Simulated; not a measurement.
`C=[C]([GaH2])[GaH][F]` + `C#N` → `N#[C][GaH2]` + `C=[CH][GaH][F]` at 400 K and 1 bar (formal exchange of groups at a Ga–C bond).

Gas-phase electronic energies from the program, PBE0-D4/def2-TZVP geometries. CCSD(T)/CBS is the MP2 limit (def2-TZVPP, def2-QZVPP) plus CCSD(T) − MP2 in def2-TZVPP, frozen cores. This one scheme is used for every species. For Ga outer-core shells are correlated without core-valence functions, which leaves a few kJ/mol of doubt a bond. Scalar relativity is left out up to krypton. One conformer a species, not always the lowest.

```tsv
species	CCSD(T)/CBS energy (Eh)	H − E (kJ/mol)	S (J/(mol·K))
`C=[C]([GaH2])[GaH][F]`	-4026.78419	179.8	427.8
`C#N`	-93.32098	56.1	211.9
`N#[C][GaH2]`	-2017.86565	76.7	301.1
`C=[CH][GaH][F]`	-2102.25716	160.3	350.7
```

H − E and S are ideal-gas, rigid-rotor, harmonic terms from PBE0-D4/def2-TZVP, for one conformer and one mirror image of each species. 1 Eh = 2625.50 kJ/mol, R = 8.31446 J/(mol·K).

By hand: ΔE, ΔH, ΔS and ΔG.

ΔE = (-2017.86565) + (-2102.25716) − (-4026.78419) − (-93.32098) = -0.01764 Eh = -46.3 kJ/mol. Δ(H − E) = 76.7 + 160.3 − 179.8 − 56.1 = 1.1, so ΔH = -45.2 kJ/mol. ΔS = 301.1 + 350.7 − 427.8 − 211.9 = 12.1 J/(mol·K). ΔG = -45.2 − 400 × (12.1)/1000 = -50.0 kJ/mol.

By hand: the equilibrium constant, and the temperature at which ΔG would vanish if ΔH and ΔS stayed fixed.

log₁₀ K = −ΔG/(RT ln 10) = 6.5. ΔH and −TΔS have one sign here, so there is no such temperature.

The number of gas molecules stays the same, so ΔS is small and ΔH decides. A doubt of 5 kJ/mol in ΔE shifts log₁₀ K by 0.7 here. Other conformers and mirror images would add mixing entropy, several J/(mol·K) or more a flexible species. Modes under 60 cm⁻¹, often nearly free rotors, make the harmonic entropy too high. These are equilibria of isolated gas molecules and say nothing of rates. Largest T1 diagnostic: 0.014 (customary marks: 0.02 for closed shells, 0.045 for open ones).

ΔS is within the doubt of such terms, so its sign, and with it that verdict, could turn.

Wall-clock times of runs on species here (3 to 10 atoms): PBE0-D4/def2-TZVPP single point (4 runs), 0.3 to 6.5 s each on 2 to 4 threads; PBE0-D4/def2-TZVP relaxation (4 runs), 1.3 to 23 s each on 2 to 4 threads, plus one NVIDIA H100 GPU for one of the runs; MP2/def2-QZVPP single point (2 runs), 9.5 to 11 s each on 2 to 4 threads, plus one NVIDIA H100 GPU for one of the runs; CCSD(T)/def2-QZVPP single point (2 runs), 3.6 to 86 s each on 2 to 4 threads. They ran on AMD EPYC 7R13 or Arm Neoverse V2 (where recorded). Some hosts and some GPUs were shared, so the times are rough. The program was a development build.
